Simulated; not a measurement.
Ionisation ladder of iridium, from Ir53+ to Ir59+. Each ion is in the ground configuration listed by NIST, and IE = E(next ion) - E(this ion). Calculated with a radial shooting solver on a logarithmic mesh with Libxc functionals: Dirac Kohn-Sham, PBE, spin-unpolarised, spherical densities, point nucleus; open shells fill j = l - 1/2 first.

| species | configuration | E (hartree) | IE, Delta-SCF (eV) | -e(HOMO) (eV) | HOMO | IE, NIST (eV) | kind | error (eV) |
|---|---|---|---|---|---|---|---|---|
| Ir53+ | [Ar] 3d6 | -15394.1416 | 5091.6 | 5021.4 | 3d5/2 | 5092 | theory | -0.4 |
| Ir54+ | [Ar] 3d5 | -15207.0297 | 5232.8 | 5162.0 | 3d5/2 | 5229 | theory | +3.8 |
| Ir55+ | [Ar] 3d4 | -15014.7276 | 5469.2 | 5396.0 | 3d3/2 | 5466 | theory | +3.2 |
| Ir56+ | [Ar] 3d3 | -14813.7392 | 5616.5 | 5542.6 | 3d3/2 | 5609 | theory | +7.5 |
| Ir57+ | [Ar] 3d2 | -14607.3374 | 5765.1 | 5690.6 | 3d3/2 | 5765 | theory | +0.1 |
| Ir58+ | [Ar] 3d1 | -14395.4728 | 5915.1 | 5839.9 | 3d3/2 | 5910 | theory | +5.1 |
| Ir59+ | [Ar] | -14178.0976 | 6326.0 | 6261.3 | 3p3/2 | 6315 | theory | +11.0 |

Reference values: NIST Atomic Spectra Database (exp. = measured, semi-emp. = semi-empirical, theory = theoretical value adopted there). The ionisation energy per charge of the ion left behind rises most, in proportion, at Ir59+ ([Ar]), from 100.26 to 105.43 eV. Spin polarisation and multiplet splitting are left out, so open shells lie too high by an amount that depends on their filling.

Beside tabulated values, note that spin-unpolarised runs miss the spin-polarisation part of the exchange energy of open shells.

Cost: 8 timed runs behind this took 0.05 to 2.6 s of wall time each (median 0.06 s), on one thread (processor not recorded).
